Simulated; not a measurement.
Basis sets compared for (EtBe-mu-NH2)2 (C4H14Be2N2). The state is a singlet with charge 0. Geometry PBE-D4/def2-SVP. The program on 4 threads of Arm Neoverse V1 on a shared host; times are rough, and most runs start from earlier orbitals.

```xyz
22

Be    1.191   -0.675   -0.696
Be   -1.016   -0.751   -0.167
C     2.648    0.214   -0.865
C     2.447    1.708   -0.520
C    -2.495   -0.066    0.359
C    -2.696    0.083    1.877
N    -0.212   -0.805   -1.684
N     0.371   -1.337    0.661
H     3.453   -0.200   -0.214
H     3.048    0.137   -1.903
H     1.685    2.188   -1.173
H     2.094    1.850    0.526
H     3.373    2.317   -0.621
H    -0.289   -1.732   -2.133
H    -0.410   -0.127   -2.430
H    -3.329   -0.677   -0.067
H    -2.635    0.926   -0.138
H    -1.925    0.744    2.330
H    -2.614   -0.894    2.402
H    -3.683    0.512    2.160
H     0.587   -1.045    1.622
H     0.408   -2.369    0.676
```

Binding counts from free atoms (Be singlet, C triplet, N quartet, H doublet) in the same basis, without a counterpoise term.

| level | functions | energy (Eh) | HOMO (eV) | LUMO (eV) | binding per atom (eV) | wall time |
| --- | --- | --- | --- | --- | --- | --- |
| PBE-D4/def2-SVP | 172 | -299.3345 | -5.20 | -0.74 | 3.95 | 2.4 s |
| PBE0-D4/def2-SVP | 172 | -299.3939 | -6.53 | 0.08 | 3.90 | 3.5 s |

(1) Estimate the rows for PBE-D4/def2-TZVP (with forces), PBE0-D4/def2-TZVP.

Answers

(1) 
```csv
level,functions,energy (Eh),HOMO (eV),LUMO (eV),binding per atom (eV),wall time
PBE-D4/def2-TZVP (with forces),308,-299.6690,-5.26,-1.08,3.92,5.5 s
PBE0-D4/def2-TZVP,308,-299.7214,-6.54,-0.43,3.87,9 s
```
